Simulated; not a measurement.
A nudged elastic band was laid between two geometries of CH3ClFNSiZn (9 atoms, charge 0, multiplicity 1).

The calculation used an electronic-structure code, RKS PBE0-D4/def2-SVP.

```json
{
  "movable images": "7",
  "climbing image": "yes",
  "spring": "5.0 eV/Å²",
  "optimiser": "quadratic models (default)",
  "start path": "through a guess of the saddle point",
  "force threshold": "0.05 eV/Å",
  "iteration limit": "58",
  "end points": "relaxed"
}
```

Image 0:

```xyz
9
Properties=species:S:1:pos:R:3
N 0.484 -1.271 -0.520
C 0.283 -0.311 0.418
Zn 1.359 1.601 0.344
Si -1.516 0.485 0.376
F -1.507 0.738 -1.270
Cl -0.912 2.507 1.060
H 1.093 -2.064 -0.370
H 0.186 -1.092 -1.472
H 0.619 -0.639 1.416
```

Image 8:

```xyz
9
Properties=species:S:1:pos:R:3
N 0.483 -1.263 -0.524
C 0.286 -0.313 0.423
Zn 1.368 1.600 0.361
Si -1.513 0.484 0.383
F -1.506 0.718 -1.267
Cl -0.914 2.515 1.043
H 0.172 -1.077 -1.471
H 1.087 -2.062 -0.384
H 0.625 -0.648 1.418
```

Task: What changes between the two ends?

Result: No bond is made or broken. The height of N1 over the plane of its neighbours goes from -0.08 to 0.07 Å. The two ends are copies of one structure, up to a mirror image or an exchange of like atoms.

Task: Give the energies along the band, and the barrier.

Result: It converged. The highest image is number 4 of 0 to 8, 13.4 kcal/mol above the ends, which have the same energy within 2 meV. A vibrational analysis at the climbing image gives one clearly imaginary mode, 250i cm⁻¹: a first-order saddle point.

```csv
image,path coordinate (Å),energy (kcal/mol),height of N1 over the plane of its neighbours (Å)
0,0.00,0.0,-0.08
1,0.73,0.6,-0.11
2,1.45,3.4,-0.06
3,2.18,11.3,0.31
4,2.91,13.4,0.38
5,3.56,11.1,0.30
6,4.22,3.8,0.11
7,4.87,0.4,0.09
8,5.52,0.0,0.07
```

Task: What is the geometry of the highest image?

Result: 
```xyz
9
Properties=species:S:1:pos:R:3:forces:R:3
N 0.428 -1.349 -0.669 0.00 -0.01 0.00
C 0.219 -0.295 0.297 -0.02 0.00 0.02
Zn 0.936 1.553 0.006 0.01 0.01 -0.02
Si -1.514 0.547 0.024 0.03 0.03 0.00
F -0.955 1.483 -1.305 0.00 -0.01 0.01
Cl -0.854 2.345 1.392 -0.02 -0.02 -0.01
H 1.415 -1.571 -0.772 0.00 0.00 -0.01
H -0.015 -2.211 -0.350 0.01 0.00 0.00
H 0.430 -0.550 1.361 0.00 -0.01 0.00
```

Task: What are the harmonic wavenumbers there?

Result: 250i, 78, 132, 144, 193, 232, 316, 342, 362, 501, 600, 693, 845, 858, 1127, 1192, 1300, 1617, 2964, 3516, 3601 cm⁻¹.

Time of the run: 5.4 min on 2 threads of Intel(R) Xeon(R) 6975P-C (Granite Rapids), with other jobs on the host, peak memory 0.36 GiB.
